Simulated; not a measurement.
Consider the ligand exchange at the Si–C bond: `FC([SiH3])O[SiH3]` + `CS[Si]O` → `CS[Si]O[SiH3]` + `FCO[SiH3]`.

Computed with an electronic-structure code on PBE0-D4/def2-TZVP structures; ΔE is electronic, products minus reactants. CCSD(T)/CBS is the MP2 limit (def2-TZVPP, def2-QZVPP) plus CCSD(T) − MP2 in def2-TZVPP, frozen cores. This one scheme is used for every species. Functionals use def2-TZVPP. B3LYP here is the variant with VWN-RPA as its local correlation; programs differ in this. One conformer a species, not always the lowest.

```json
{"level": "B3LYP", "ΔE (kJ/mol)": "-121.9"}
{"level": "HF/def2-TZVPP", "ΔE (kJ/mol)": "-144.8"}
```

**Question.** What does CCSD(T)/CBS give? (Estimate.)

**Answer.** The calculation gave: -122.2 kJ/mol. The listed levels differ from it by 0.3, -22.6 kJ/mol.

Largest T1 diagnostic among the species: 0.014.

From PBE to PBE0 (25 % exact exchange), in def2-TZVPP and without D4, ΔE moves by −8.4 kJ/mol. In def2-TZVPP, CCSD(T) changes the Hartree–Fock value by +20.4 kJ/mol (the triples alone add +2.7 kJ/mol) and MP2 changes it by +16.9 kJ/mol.

CCSD(T)/CBS has its own doubt, a few kJ/mol and more with outer-core shells, so smaller differences from it don't rank the levels.

Wall-clock times of runs on species here (8 to 12 atoms): PBE0-D4/def2-TZVPP single point (4 runs), 2.6 to 3.6 s each; PBE0-D4/def2-TZVP vibrational analysis (2 runs), 2 to 2.1 min each. They ran on 2 to 4 threads of various AMD EPYC, Arm Neoverse and Intel Xeon processors. The hosts were shared with other jobs. The program was a development build.
